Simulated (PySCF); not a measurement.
**Two-component Hartree-Fock for Ac(46+) (actinium, charge +46)**

Start: [Kr] 4d7; 4d3/2 filled at m_j = -3/2, -1/2, +1/2, +3/2; 4d5/2 filled at m_j = +1/2, +3/2, +5/2. Calculated with PySCF 2.14 in an even-tempered Gaussian basis (16 s from 6.3 bohr⁻², ratio 2.8; 14 p from 8.2 bohr⁻², ratio 2.8; 9 d from 8.2 bohr⁻², ratio 2.8; 3 f from 34 bohr⁻², ratio 3): generalised Hartree-Fock with the X2C-1e Hamiltonian and a Gaussian nucleus; one run each with spin-orbit coupling (SO) switched off, then screened by Boettger's factors.

| spinor shell | electrons | ε, spin-free (eV) | ε, screened SO (eV) | weight of nominal j (screened SO) | rms radius, screened SO (bohr) |
| --- | --- | --- | --- | --- | --- |
| 1s1/2 | 2 | -109586.7 | -109520.9 | 1.000 | 0.0161 |
| 2s1/2 | 2 | -22179.8 | -22157.8 | 1.000 | 0.0651 |
| 2p1/2 | 2 | -19018.8 | -21402.5 | 1.000 | 0.0546 |
| 2p3/2 | 4 | -19018.8 | -18146.0 | 1.000 | 0.0638 |
| 3s1/2 | 2 | -7200.5 | -7192.5 | 1.000 | 0.164 |
| 3p1/2 | 2 | -6296.0 | -6854.0 | 1.000 | 0.156 |
| 3p3/2 | 4 | -6296.0 | -6084.1 | 1.000 | 0.174 |
| 3d3/2 | 4 | -5463.9 | -5558.0 | 1.000 | 0.151 |
| 3d5/2 | 6 | -5463.9 | -5394.7 | 1.000 | 0.155 |
| 4s1/2 | 2 | -3179.5 | -3176.5 | 1.000 | 0.341 |
| 4p1/2 | 2 | -2845.7 | -3030.1 | 1.000 | 0.339 |
| 4d3/2 | 4 | -2527.1 | -2553.6 | 0.996 | 0.354 |
| 4d5/2 | 3 | -2527.1 | -2505.3 | 0.997 | 0.362 |

Where does 4p3/2 lie, and what is the 4p spin-orbit splitting (screened SO)?

At -2773.8 eV, 256.27 eV above 4p1/2.

| quantity | spin-free | screened SO |
| --- | --- | --- |
| E (hartree) | -24259.72337 | -24328.71628 |
| M_J | 9/2 | 9/2 |
| ⟨J²⟩ | 24.751 | 24.751 |
| ⟨L²⟩ | 12.001 | 16.380 |
| ⟨S²⟩ | 3.750 | 2.609 |

Each row is a mean over spinors that exchange with the open shell spreads, by up to 27.340 eV (4p3/2).

Breit and QED terms are absent; they matter most for the inner s and p1/2 levels.

Densities and radii are taken from the X2C orbitals without a picture-change correction, which distorts them close to the nucleus.

Without spin-orbit coupling the j labels of p, d and f shells carry no meaning; the spin-free column gives the mean over the occupied spinors of each nl shell.

Of two timed runs behind this, the shorter took 7.7 s of wall time and the longer 19 s, on one thread of Arm Neoverse V1. The hosts were shared, so the times are rough. Work shared with other runs, such as the integrals, isn't counted.
